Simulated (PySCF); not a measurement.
C₄H₁₀OSi. Atoms are numbered in the order given.

```xyz
16

C      0.1320    -2.9324     0.0000
C     -0.6840    -1.6551     0.0000
C      0.1485    -0.3933     0.0000
O      1.3607    -0.4259     0.0000
Si    -0.7204     1.3457     0.0000
C      0.6259     2.6417     0.0000
H      0.7846    -2.9805     0.8836
H     -0.5181    -3.8191     0.0000
H      0.7846    -2.9805    -0.8836
H     -1.3597    -1.5967     0.8739
H     -1.3597    -1.5967    -0.8739
H     -1.6040     1.4408     1.2066
H     -1.6040     1.4408    -1.2066
H      1.2637     2.5161    -0.8876
H      0.2146     3.6619     0.0000
H      1.2637     2.5161     0.8876
```

The structure is a stationary point at PBE0-D3(BJ)/def2-SVP. A frequency run showed that this geometry is not a minimum. The structure was generated by enumeration, and PubChem lists no compound with its InChIKey, so it may never have been made. Other conformers were not sampled.

The numbers are results of PBE/def2-TZVP (PySCF), not measurements.

ESP charges are fitted to the potential on shells at 1.4 to 2.0 van der Waals radii. Atomic charges (e):

| atom | meta-Löwdin | IAO | ESP fit |
|---|---|---|---|
| C1 | -0.35 | -0.43 | -0.41 |
| C2 | -0.24 | -0.31 | 0.17 |
| C3 | 0.17 | 0.14 | 0.36 |
| O4 | ? | -0.38 | -0.43 |
| Si5 | ? | 0.65 | 0.38 |
| C6 | ? | -0.72 | -0.58 |
| H7 | 0.12 | 0.15 | 0.11 |
| H8 | 0.12 | 0.15 | 0.10 |
| H9 | 0.12 | 0.15 | 0.11 |
| H10 | ? | 0.16 | -0.02 |
| H11 | ? | 0.16 | -0.02 |
| H12 | ? | -0.11 | -0.13 |
| H13 | ? | -0.11 | -0.13 |
| H14 | 0.14 | 0.17 | 0.16 |
| H15 | 0.14 | 0.16 | 0.17 |
| H16 | 0.14 | 0.17 | 0.16 |

Task: What belongs in the gaps? (An estimate is asked for; the answer gives what the named calculation found.)

Result: 
- O4, meta-Löwdin: -0.38
- Si5, meta-Löwdin: 0.51
- C6, meta-Löwdin: -0.59
- H10, meta-Löwdin: 0.13
- H11, meta-Löwdin: 0.13
- H12, meta-Löwdin: -0.08
- H13, meta-Löwdin: -0.08

Task: Give the Mayer and Wiberg (Löwdin basis) orders of the bonds. (Estimate from the structure and the level; the computed values follow.)

Result: 
```tsv
bond	Mayer	Wiberg
C1–C2	1.02	1.30
C2–C3	0.94	1.25
C3–O4	2.06	2.66
C3–Si5	0.97	1.00
Si5–C6	1.04	1.26
C1–H7	0.96	0.90
C1–H8	0.96	0.90
C1–H9	0.96	0.90
C2–H10	0.92	0.81
C2–H11	0.92	0.81
Si5–H12	0.93	0.91
Si5–H13	0.93	0.91
C6–H14	0.94	0.89
C6–H15	0.94	0.90
C6–H16	0.94	0.89
```
